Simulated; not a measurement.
Born–Oppenheimer molecular dynamics of ClF₂H₃OSi (8 atoms, charge 0, multiplicity 1). It starts at the highest image of a converged band. Of that band: Neighbouring images differ by up to 2.4 eV, so the band resolves the path poorly. A vibrational analysis at the climbing image gives one clearly imaginary mode, 1871i cm⁻¹: a first-order saddle point.

Method: RHF/def2-SVP.

* ensemble: NVE (velocity Verlet)
* time step: 0.5 fs
* steps asked: 200
* starting velocities drawn for: 300 K
* seed: 9246

Frames 0.5 fs apart, positions in Å.

Velocities at 20 fs (Å/ps):

```
Si -4.51 -8.42 10.06
O 0.40 -1.26 -17.57
H -7.89 22.53 -39.97
F -4.35 9.68 2.15
Cl 4.36 -0.33 3.23
F -4.25 -6.28 -2.63
H 68.58 87.27 -46.10
H 67.52 92.20 -19.79
```

```xyz
8
Properties=species:S:1:pos:R:3 time_fs=20 energy_less_start_eV=-2.108 T=3019
Si -0.075 0.126 0.091
O -0.222 0.246 1.708
H -0.879 -0.432 1.877
F 1.397 -0.139 -0.548
Cl -1.104 1.452 -1.151
F -0.952 -1.164 -0.102
H 1.542 2.478 0.312
H 1.363 2.311 1.103
8
Properties=species:S:1:pos:R:3 time_fs=20.5 energy_less_start_eV=-2.096 T=3004
Si -0.077 0.122 0.097
O -0.222 0.246 1.699
H -0.883 -0.420 1.858
F 1.395 -0.134 -0.547
Cl -1.102 1.451 -1.149
F -0.954 -1.167 -0.103
H 1.575 2.521 0.292
H 1.397 2.358 1.090
8
Properties=species:S:1:pos:R:3 time_fs=21 energy_less_start_eV=-2.107 T=3018
Si -0.079 0.118 0.101
O -0.222 0.245 1.690
H -0.886 -0.407 1.841
F 1.392 -0.129 -0.545
Cl -1.100 1.451 -1.147
F -0.956 -1.170 -0.104
H 1.608 2.563 0.278
H 1.433 2.406 1.071
8
Properties=species:S:1:pos:R:3 time_fs=21.5 energy_less_start_eV=-2.135 T=3052
Si -0.081 0.114 0.106
O -0.221 0.245 1.681
H -0.890 -0.396 1.827
F 1.389 -0.124 -0.544
Cl -1.097 1.451 -1.146
F -0.958 -1.174 -0.106
H 1.639 2.603 0.270
H 1.471 2.456 1.047
8
Properties=species:S:1:pos:R:3 time_fs=22 energy_less_start_eV=-2.162 T=3085
Si -0.083 0.110 0.110
O -0.221 0.244 1.672
H -0.896 -0.385 1.815
F 1.386 -0.119 -0.542
Cl -1.095 1.451 -1.144
F -0.961 -1.178 -0.107
H 1.669 2.643 0.267
H 1.509 2.506 1.018
8
Properties=species:S:1:pos:R:3 time_fs=22.5 energy_less_start_eV=-2.164 T=3086
Si -0.085 0.106 0.114
O -0.220 0.244 1.664
H -0.903 -0.376 1.807
F 1.383 -0.114 -0.541
Cl -1.092 1.450 -1.142
F -0.963 -1.182 -0.109
H 1.699 2.683 0.266
H 1.548 2.558 0.986
8
Properties=species:S:1:pos:R:3 time_fs=23 energy_less_start_eV=-2.122 T=3032
Si -0.087 0.102 0.118
O -0.219 0.244 1.655
H -0.913 -0.367 1.802
F 1.380 -0.109 -0.539
Cl -1.090 1.450 -1.140
F -0.965 -1.186 -0.111
H 1.728 2.723 0.266
H 1.588 2.609 0.955
8
Properties=species:S:1:pos:R:3 time_fs=23.5 energy_less_start_eV=-2.048 T=2940
Si -0.089 0.098 0.121
O -0.219 0.244 1.647
H -0.924 -0.360 1.801
F 1.377 -0.104 -0.537
Cl -1.087 1.450 -1.138
F -0.968 -1.190 -0.113
H 1.759 2.763 0.262
H 1.627 2.660 0.926
8
Properties=species:S:1:pos:R:3 time_fs=24 energy_less_start_eV=-1.989 T=2868
Si -0.091 0.094 0.123
O -0.218 0.245 1.640
H -0.936 -0.354 1.803
F 1.373 -0.099 -0.535
Cl -1.085 1.449 -1.136
F -0.970 -1.195 -0.114
H 1.790 2.804 0.251
H 1.664 2.710 0.905
8
Properties=species:S:1:pos:R:3 time_fs=24.5 energy_less_start_eV=-1.988 T=2865
Si -0.093 0.090 0.125
O -0.217 0.245 1.632
H -0.949 -0.347 1.807
F 1.369 -0.093 -0.532
Cl -1.082 1.449 -1.134
F -0.972 -1.199 -0.116
H 1.824 2.846 0.232
H 1.700 2.759 0.892
8
Properties=species:S:1:pos:R:3 time_fs=25 energy_less_start_eV=-2.030 T=2915
Si -0.094 0.087 0.127
O -0.216 0.246 1.626
H -0.961 -0.340 1.815
F 1.365 -0.088 -0.530
Cl -1.079 1.449 -1.131
F -0.975 -1.204 -0.118
H 1.859 2.889 0.205
H 1.734 2.807 0.888
8
Properties=species:S:1:pos:R:3 time_fs=25.5 energy_less_start_eV=-2.063 T=2955
Si -0.096 0.083 0.128
O -0.215 0.246 1.620
H -0.971 -0.331 1.824
F 1.361 -0.083 -0.527
Cl -1.076 1.448 -1.129
F -0.977 -1.209 -0.120
H 1.894 2.933 0.173
H 1.768 2.854 0.888
```

Of the whole run (100 fs, mean temperature of the second half 3018 K): The conserved energy stayed within 0.59 meV per atom of its start (net change 0.066 meV per atom), so the integration is sound. The kinetic energy rose, since the run started high on the potential surface and went downhill. It ends in pieces (ClF2HOSi + H2), so much of that is their flight and rotation, not heat. A run of 0.1 ps of so small a system gives no equilibrium averages. The orbitals stay closed-shell, which can raise the energy where a bond breaks towards radicals; this wasn't checked here.

Run time: 4.7 min on 1 thread of Intel(R) Xeon(R) Platinum 8488C (Sapphire Rapids), with other jobs on the host, peak memory 0.19 GiB.
